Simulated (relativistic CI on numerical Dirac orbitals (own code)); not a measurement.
**Electric-dipole lines of Rf III**

These numbers are calculated, not measured: Dirac-Coulomb-Breit CI, KLI orbitals optimised for each configuration, model QED (radiative potential, 1s self-energy scaled to tabulated hydrogen-like ionisation energies), valence Slater integrals scaled by 0.85, P86 correlation energy added to each configuration (own radial code, finite nucleus).

Configurations in the expansion (outside the closed core [Rn]): 5f¹⁴7s², 5f¹⁴7s6d, 5f¹⁴6d², 5f¹⁴7s7p, 5f¹⁴6d7p, 5f¹⁴7p², 5f¹⁴7s7d, 5f¹⁴6d7d, 5f¹⁴7s7f, 5f¹⁴6d6f, 5f¹⁴7s8s, 5f¹⁴7d², 5f¹⁴6d8s, 5f¹³7s6d², 5f¹⁴7s8p, 5f¹⁴6d7f. Levels of other configurations are missing.

| λ vac (Å) | Lower | Upper | A (s⁻¹) | log gf | S velocity/length |
| --- | --- | --- | --- | --- | --- |
| 776.36 | 5f¹⁴6d² ³F4 [8] | 5f¹⁴6d7f ³G°5 [182] | 2.26e+09 | 0.35 | 0.80 |
| 814.11 | 5f¹⁴6d² ¹G4 [12] | 5f¹⁴6d7f ¹H°5 [192] | 3.68e+09 | 0.60 | 0.87 |
| 922.25 | 5f¹⁴6d² ³F3 [7] | 5f¹⁴6d6f ³G°4 [86] | 1.92e+09 | 0.34 | 0.91 |
| 952.77 | 5f¹⁴6d² ³F4 [8] | 5f¹⁴6d6f ³G°5 [90] | 3.15e+09 | 0.67 | 0.91 |
| 955.64 | 5f¹⁴6d² ³F2 [6] | 5f¹⁴6d6f ³F°3 [68] | 1.62e+09 | 0.19 | 0.92 |
| 991.67 | 5f¹⁴6d² ³F3 [7] | 5f¹⁴6d6f ³H°4 [66] | 1.38e+09 | 0.26 | 0.90 |
| 1005.2 | 5f¹⁴6d² ¹G4 [12] | 5f¹⁴6d6f ¹H°5 [98] | 3.49e+09 | 0.76 | 0.86 |
| 1021.7 | 5f¹⁴6d² ³F4 [8] | 5f¹⁴6d6f ³H°5 [69] | 8.52e+08 | 0.17 | 0.87 |
| 1045.4 | 5f¹⁴6d² ¹D2 [14] | 5f¹⁴6d6f ¹F°3 [91] | 2.37e+09 | 0.43 | 0.89 |
| 1555.6 | 5f¹⁴7s² ¹S0 [1] | 5f¹⁴7s7p ¹P°1 [22] | 1.26e+09 | 0.14 | 0.90 |
| 1562.1 | 5f¹⁴7s6d ³D3 [4] | 5f¹⁴6d7p ¹F°3 [29] | 4.03e+08 | 0.01 | 0.87 |
| 1578.6 | 5f¹⁴6d7p ³F°2 [16] | 5f¹⁴6d7d ³G3 [41] | 9.49e+08 | 0.39 | 0.84 |
| 1625.9 | 5f¹⁴7s6d ³D3 [4] | 5f¹⁴6d7p ³P°2 [28] | 5.04e+08 | 0.00 | 0.69 |
| 1633.1 | 5f¹⁴7s6d ³D2 [3] | 5f¹⁴6d7p ³D°3 [24] | 7.64e+08 | 0.33 | 0.92 |
| 1674.8 | 5f¹⁴7s6d ³D3 [4] | 5f¹⁴6d7p ³F°4 [27] | 1.08e+09 | 0.61 | 0.85 |
| 1676.9 | 5f¹⁴7s6d ¹D2 [5] | 5f¹⁴6d7p ³P°2 [28] | 5.74e+08 | 0.08 | 0.78 |
| 1687.9 | 5f¹⁴7s6d ³D1 [2] | 5f¹⁴6d7p ³D°2 [23] | 5.27e+08 | 0.05 | 0.85 |
| 1720.0 | 5f¹⁴7s6d ³D2 [3] | 5f¹⁴6d7p ³D°2 [23] | 5.42e+08 | 0.08 | 0.76 |
| 2121.3 | 5f¹⁴6d7p ³D°2 [23] | 5f¹⁴7s7d ³D3 [46] | 6.30e+08 | 0.47 | 0.79 |
| 2122.8 | 5f¹⁴6d7p ³F°4 [27] | 5f¹⁴6d7d ³G5 [56] | 1.09e+09 | 0.91 | 0.81 |
| 2167.7 | 5f¹⁴7s6d ³D3 [4] | 5f¹⁴7s7p ³P°2 [21] | 7.15e+08 | 0.40 | 0.60 |
| 2185.7 | 5f¹⁴6d7p ¹F°3 [29] | 5f¹⁴6d7d ¹G4 [63] | 7.89e+08 | 0.71 | 0.93 |
| 2217.5 | 5f¹⁴7s6d ³D3 [4] | 5f¹⁴6d7p ³F°3 [20] | 2.38e+08 | 0.09 | 0.69 |
| 2233.3 | 5f¹⁴6d7p ³D°3 [24] | 5f¹⁴6d7d ³G4 [48] | 6.26e+08 | 0.62 | 0.87 |
| 2373.8 | 5f¹⁴6d² ¹G4 [12] | 5f¹⁴6d7p ¹F°3 [29] | 5.24e+08 | 0.49 | 0.61 |
| 2382.2 | 5f¹⁴6d² ³F4 [8] | 5f¹⁴6d7p ³D°3 [24] | 3.62e+08 | 0.33 | 0.61 |
| 2467.3 | 5f¹⁴7s6d ³D1 [2] | 5f¹⁴6d7p ³F°2 [16] | 1.88e+08 | -0.07 | 0.76 |
| 2536.5 | 5f¹⁴7s6d ³D2 [3] | 5f¹⁴6d7p ³F°2 [16] | 1.99e+08 | -0.02 | 0.70 |
| 8994.1 | 5f¹⁴6d7d ³G4 [48] | 5f¹⁴6d6f ³H°5 [69] | 3.82e+07 | 0.71 | 1.10 |
| 9125.6 | 5f¹⁴6d7d ³G5 [56] | 5f¹⁴6d6f ³H°6 [85] | 3.58e+07 | 0.76 | 1.06 |

Terms are leading LS components. Brackets give the number of a level in order of energy, since labels repeat. The list gives strong lines, with weight on those to low levels, among the lowest 200 of 282 levels, so that lines to higher ones, which can be the strongest, are missing, and without lines across small gaps between configurations, and without 9 lines that miss the measured interval by over 3.5 %, start from a term whose rates miss tabulated ones by over 60 %, have gauges far apart or, lacking measured levels, span too small a gap for the errors found; lines with a level outside our table were not tested and can miss by more. Levels whose partners in the same complex of configurations lie outside the list can be far off, and so can their lines. Rates are taken at the computed energies, electric ones in the length gauge. A velocity-to-length ratio far from 1 marks an uncertain rate.

For a near-neutral ion this model can misplace configurations by up to about 10,000 cm⁻¹ (more where the count of f electrons changes) and terms by 10 to 25 % of their spread. Rates follow the energies as ν³ (E1, M1) or ν⁵ (E2), so they and the lifetimes can be off by large factors. The fine structure of a lone outer electron comes out too small, for d and f at times inverted, and misplaced configurations move strength between like terms.

LS names give the leading component of a level, which can be under half, so a name can repeat, a term be missing and a line seem to break the LS rules.

The calculation behind this took 2.3 s on one thread (processor not recorded).
